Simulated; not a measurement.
All-electron atom: the berkelium ion Bk29+ in [Xe] 4f14 (the NIST ground configuration).

Calculated with a radial shooting solver on a logarithmic mesh with Libxc functionals: scalar-relativistic Kohn-Sham, SCAN, spin-polarised, spherical densities, finite nucleus; meta-GGA in the generalised Kohn-Sham scheme; Fermi nuclear charge, rms radius 5.82 fm (estimated from 0.836 A^(1/3) + 0.57 fm).

Energy parts (eV):
part                       energy
total                  -862752.31
kinetic                1039550.23
electron-nucleus      -2149697.72
Hartree                 260691.51
exchange-correlation    -13296.34

Orbitals (lengths in bohr, moments of r in powers of bohr; r(90%) holds 90 % of the orbital's charge):
orbital  occ.  eigenvalue (eV)  r(90%)
1s          2        -133017.6  0.0235
2s          2        -26091.60  0.0827
2p          6        -21406.58  0.0819
3s          2        -7310.819   0.200
3p          6        -6020.813   0.212
3d         10        -4989.875   0.200
4s          2        -2498.172   0.417
4p          6        -2073.024   0.455
4d         10        -1676.135   0.479
4f         14        -1271.261   0.479
5s          2        -1114.820   0.795
5p          6        -964.4944   0.869

The highest occupied level is 5p at -964.49 eV. The density falls to 0.001 e/bohr^3 at r = 1.42 bohr. Summed over all electrons, <r^2> = 7.390 bohr^2, which gives a Langevin (diamagnetic) susceptibility term of -5.85 x 10^-6 cm^3/mol. The electron density at the nucleus is 1.054e+07 e/bohr^3 (large components only).

Empty levels of this run are not shown, since the potential may be unsettled where no density lies.

Cost: the run behind this needed 0.28 s of wall time on one thread (processor not recorded).
